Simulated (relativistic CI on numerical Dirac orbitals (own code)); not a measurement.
# Forbidden transitions in Ra72+

These numbers are calculated, not measured: Dirac-Coulomb-Breit CI, KLI orbitals optimised for each configuration, model QED (radiative potential, 1s self-energy scaled to tabulated hydrogen-like ionisation energies), unscaled Slater integrals (own radial code, finite nucleus).

Configurations in the expansion (outside the closed core [Ne]): 3s²3p⁴, 3s²3p³3d, 3s3p⁵, 3p⁶, 3s3p⁴3d, 3s3p³3d², 3p⁵3d, 3s²3p²3d4p, 3s²3p³4s, 3s3p³3d4s, 3p⁵4s, 3s²3p³4p, 3s²3p²3d², 3s²3p3d³, 3s3p²3d³, 3s²3p3d²4s, 3s²3p3d²4p, 3p⁴3d², 3p³3d³, 3p³3d²4s, 3p³3d²4p. Double excitations out of closed p, d and f shells are left out; levels of such configurations are missing from the list, as are those of other unlisted configurations, and high levels can miss mixing partners.

```csv
λ vac (Å),Lower,Upper,Type,A (s⁻¹),E lower (10³ cm⁻¹),E upper (10³ cm⁻¹)
14.591,3s²3p³3d ³F°4 [7],3s²3p³3d ¹F°3 [41],M1,2.13e+09,3850.2,10703.7
14.774,3s²3p³3d ³D°2 [8],3s²3p³3d ¹F°3 [41],M1,1.61e+08,3935.3,10703.7
14.803,3s²3p⁴ ³P1 [17],3s²3p⁴ ³P0 [105],M1,1.01e+10,6582.7,13338.0
14.982,3s²3p⁴ ³P2 [1],3s²3p⁴ ¹D2 [18],E2,2.30e+08,0.0,6674.7
14.982,3s²3p⁴ ³P2 [1],3s²3p⁴ ¹D2 [18],M1,2.46e+09,0.0,6674.7
15.085,3s²3p³3d ³D°2 [3],3s²3p³3d ³G°4 [28],E2,6.78e+07,2368.8,8998.0
15.170,3s²3p³3d ³F°4 [7],3s²3p³3d ³G°5 [37],E2,1.38e+08,3850.2,10442.2
15.170,3s²3p³3d ³F°4 [7],3s²3p³3d ³G°5 [37],M1,7.93e+08,3850.2,10442.2
15.191,3s²3p⁴ ³P2 [1],3s²3p⁴ ³P1 [17],E2,1.59e+08,0.0,6582.7
15.191,3s²3p⁴ ³P2 [1],3s²3p⁴ ³P1 [17],M1,4.06e+09,0.0,6582.7
15.235,3s²3p³3d ³F°4 [7],3s²3p³3d ³F°4 [36],E2,9.19e+07,3850.2,10413.9
15.235,3s²3p³3d ³F°4 [7],3s²3p³3d ³F°4 [36],M1,5.33e+08,3850.2,10413.9
15.299,3s²3p³3d ³F°3 [5],3s²3p³3d ³G°4 [28],E2,1.50e+08,2461.6,8998.0
15.299,3s²3p³3d ³F°3 [5],3s²3p³3d ³G°4 [28],M1,7.74e+08,2461.6,8998.0
15.435,3s²3p³3d ³D°2 [3],3s²3p³3d ³F°2 [24],M1,2.48e+09,2368.8,8847.8
15.435,3s²3p³3d ³D°2 [8],3s²3p³3d ³F°4 [36],E2,9.27e+07,3935.3,10413.9
15.530,3s²3p³3d ³F°4 [7],3s²3p³3d ³D°3 [35],M1,1.10e+09,3850.2,10289.4
15.533,3s²3p³3d ³F°4 [7],3s²3p³3d ⁵D°4 [34],M1,3.17e+09,3850.2,10288.1
15.616,3s²3p³3d ³D°1 [4],3s²3p³3d ⁵D°0 [25],M1,4.60e+09,2460.5,8864.0
15.626,3s²3p³3d ³D°1 [10],3s²3p³3d ³D°2 [40],M1,2.56e+09,4236.7,10636.4
15.656,3s²3p³3d ³D°1 [4],3s²3p³3d ³F°2 [24],M1,6.42e+08,2460.5,8847.8
15.659,3s²3p³3d ³F°3 [5],3s²3p³3d ³F°2 [24],M1,5.66e+08,2461.6,8847.8
15.672,3s²3p⁴ ¹S0 [2],3s²3p⁴ ³P1 [17],M1,1.51e+09,202.0,6582.7
15.738,3s²3p³3d ³D°2 [8],3s²3p³3d ³D°3 [35],M1,2.28e+09,3935.3,10289.4
15.808,3s²3p³3d ³D°3 [9],3s²3p³3d ³G°5 [37],E2,6.02e+07,4116.2,10442.2
15.879,3s²3p³3d ³D°3 [9],3s²3p³3d ³F°4 [36],M1,3.47e+08,4116.2,10413.9
16.132,3s²3p²3d² ¹G4 [15],3s²3p²3d² ³H5 [76],M1,8.78e+08,6543.1,12741.9
16.199,3s²3p³3d ³D°3 [9],3s²3p³3d ³D°3 [35],M1,5.92e+08,4116.2,10289.4
16.202,3s²3p³3d ³D°3 [9],3s²3p³3d ⁵D°4 [34],M1,1.39e+09,4116.2,10288.1
72.016,3s²3p³3d ³F°3 [5],3s²3p³3d ³F°4 [7],M1,2.98e+07,2461.6,3850.2
```

Terms are leading LS components. Brackets give the number of a level in order of energy, since labels repeat. The list gives strong lines, with weight on those to low levels, among the lowest 200 of 3382 levels, so that lines to higher ones, which can be the strongest, are missing. Levels whose partners in the same complex of configurations lie outside the list can be far off, and so can their lines. Rates are taken at the computed energies, electric ones in the length gauge.

At this charge energies of transitions that change n are usually good to better than 1 %, and those within a shell (Δn = 0) to a few per cent.

LS names give the leading component of a level, which can be under half, so a name can repeat, a term be missing and a line seem to break the LS rules.

Run time: the run behind this took 2.7 s on one thread of Arm Neoverse V1. The host was shared with other jobs.
